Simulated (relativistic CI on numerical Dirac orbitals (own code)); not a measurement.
# Energy levels of Cm61+

Method of calculation: Dirac-Coulomb-Breit CI, separate exchange-only KLI orbitals for each configuration, a model potential for QED, unscaled Slater integrals (own radial code, finite nucleus).

CI space (outside the closed core [Ar] 3d10): 4s2.4p5, 4s2.4p4.4d, 4s.4p6, 4s2.4p4.4f, 4s.4p5.4d, 4s.4p5.4f, 4s2.4p3.4d.4f, 4s.4p4.4d2, 4p6.4d, 4p6.4f, 4s.4p4.4f2, 4p5.4d.4f, 4s2.4p4.5s, 4s2.4p3.4f.5s, 4s2.4p4.5p, 4s.4p4.4d.5s, 4p6.5s, 4s2.4p4.5d, 4s.4p5.5s, 4s2.4p4.5f, 4s.4p5.5p, 4s2.4p4.5g, 4p5.4f.5s, 4s.4p5.5d, 4s2.4p4.6s, 4s.4p5.5f, 4s.4p5.5g, 4s2.4p3.4d2, 4s2.4p2.4d3, 4s2.4p2.4d2.4f, 4s.4p3.4d3, 4s.4p3.4d2.4f, 4s2.4p2.4d2.5s, 4p5.4d2, 4p4.4d3, 4p4.4d2.4f, 4p4.4d2.5s, 4p5.4d.5s, 4p4.4d.4f.5s, 4p4.4d.5s2, 4s2.4p3.5s2, 4s2.4p2.4d.5s2, 4s2.4p2.4f.5s2, 4s.4p3.4d.5s2, 4s.4p3.4f.5s2. Double excitations out of closed p, d and f shells are left out; levels of such configurations are missing from the list, as are those of other unlisted configurations, and high levels can miss mixing partners. These lack a partner that the ground configuration has and come out too high: 4s2.4p4.5p, 4s2.4p4.5d, 4s.4p5.5s, 4s2.4p4.5f, 4s.4p5.5p.

The lowest level is 4s2.4p5 2P°_3/2, with 99 % of that term; Hund's rules for 4s2.4p5 give 2P° with J = 3/2, in agreement.

```csv
No.,Configuration,Term,J,E (10³ cm⁻¹),%,Next component (%),Lifetime (s)
1,4s2.4p5,2P°,3/2,0.0,99,,
2,4s2.4p4.4d,4D,3/2,1856.7,34,33 2D,1.20e-10
3,4s2.4p4.4d,4D,5/2,1896.5,35,25 2F,5.77e-11
4,4s2.4p4.4d,4P,1/2,1899.2,51,26 2P,1.34e-11
5,4s2.4p4.4d,2F,7/2,1913.6,36,29 2G,7.12e-03
6,4s2.4p4.4d,2D,3/2,2016.4,65,18 4F,1.03e-10
7,4s2.4p4.4d,2F,7/2,2486.8,49,41 4D,4.16e-07
8,4s2.4p4.4d,4F,9/2,2498.6,67,32 2G,4.53e-07
9,4s2.4p4.4d,2P,1/2,2547.9,60,22 2S,2.88e-12
10,4s2.4p4.4d,2D,5/2,2653.5,56,21 4P,2.32e-09
11,4s2.4p4.4d,2P,3/2,2717.9,42,33 2D,6.74e-13
12,4s2.4p4.4d,2D,5/2,2757.6,59,17 4D,4.68e-13
13,4s2.4p5,2P°,1/2,3095.7,99,1 4s2.4p3.4d2 2P°,1.48e-09
14,4s2.4p3.4d2,4F°,3/2,3797.6,28,25 2D°,1.94e-11
15,4s2.4p3.4d2,4F°,5/2,3839.5,24,23 2F°,1.39e-11
16,4s2.4p3.4d2,4D°,1/2,3839.8,47,27 2P°,7.83e-12
17,4s2.4p3.4d2,2G°,7/2,3850.3,25,21 2F°,3.43e-11
18,4s2.4p3.4d2,2P°,3/2,3961.6,22,19 2D°,1.69e-11
19,4s2.4p3.4d2,4G°,9/2,4419.7,32,17 6F°,3.37e-11
20,4s2.4p3.4d2,2F°,7/2,4437.5,22,19 4F°,1.00e-11
21,4s2.4p3.4d2,4D°,5/2,4488.6,26,22 4P°,2.11e-11
22,4s.4p6,2S,1/2,4493.9,87,5 4s2.4p4.4d 4P,2.04e-13
23,4s2.4p3.4d2,2F°,5/2,4496.7,25,16 4D°,2.39e-12
24,4s2.4p3.4d2,4D°,3/2,4497.2,33,17 2D°,2.04e-12
25,4s2.4p3.4d2,4P°,1/2,4497.7,42,22 2S°,2.03e-12
26,4s2.4p3.4d2,2H°,11/2,4508.4,39,33 4G°,2.21e-10
27,4s2.4p3.4d2,2F°,7/2,4523.9,30,26 2G°,3.75e-12
28,4s2.4p3.4d2,2G°,9/2,4563.4,26,18 2H°,2.73e-12
29,4s2.4p3.4d2,2G°,7/2,4591.6,18,17 4F°,9.56e-13
30,4s2.4p3.4d2,2D°,5/2,4614.6,23,22 2F°,8.39e-13
31,4s2.4p3.4d2,2P°,3/2,4640.5,22,16 4P°,6.43e-13
32,4s2.4p3.4d2,2F°,5/2,4660.6,29,19 2D°,1.33e-12
33,4s2.4p3.4d2,4F°,3/2,4680.4,25,23 2D°,9.18e-13
34,4s2.4p3.4d2,2P°,1/2,4707.2,38,30 4D°,1.17e-12
35,4s2.4p4.4f,2F°,5/2,4761.9,40,36 4F°,8.37e-13
36,4s2.4p4.4f,2D°,3/2,4782.9,36,32 4D°,8.66e-13
37,4s2.4p4.4f,4D°,1/2,4817.7,53,27 2P°,7.90e-13
38,4s2.4p4.4f,4F°,7/2,4831.1,38,16 2G°,5.84e-13
39,4s2.4p4.4d,4D,1/2,4891.1,80,15 2P,7.83e-12
40,4s2.4p4.4f,4G°,9/2,4909.8,24,20 2G°,3.53e-13
41,4s2.4p4.4f,4G°,11/2,4928.2,55,27 2H°,5.98e-12
42,4s2.4p4.4f,2F°,5/2,4945.8,41,22 4D°,7.07e-13
43,4s2.4p4.4f,2G°,9/2,4950.1,50,34 4F°,1.51e-12
44,4s2.4p4.4d,4F,3/2,4951.5,35,31 4D,4.79e-11
45,4s2.4p4.4d,4F,5/2,4990.5,49,37 2F,4.60e-12
```

Energies count from the lowest computed level; ° marks odd parity; lifetimes are radiative, by E1, M1, E2, M2, E3 decay to levels of this space only.

The mean weight of the leading LS term, summed over parents, in these 45 levels is 43 %, and that of the leading jj configuration (from the same eigenvectors) 92 %, so jj coupling describes them better and the LS labels are nominal.

At this charge energies of transitions that change n are usually good to better than 1 %, and those within a shell (Δn = 0) to a few per cent.

LS names give the leading component of a level, which can be under half, so a name can repeat, a term be missing and a line seem to break the LS rules.

Time and hardware: the calculation behind this took 15 s of wall time on one thread of AMD EPYC 7R13 (Zen 3). The host was shared with other jobs, which can slow a run.
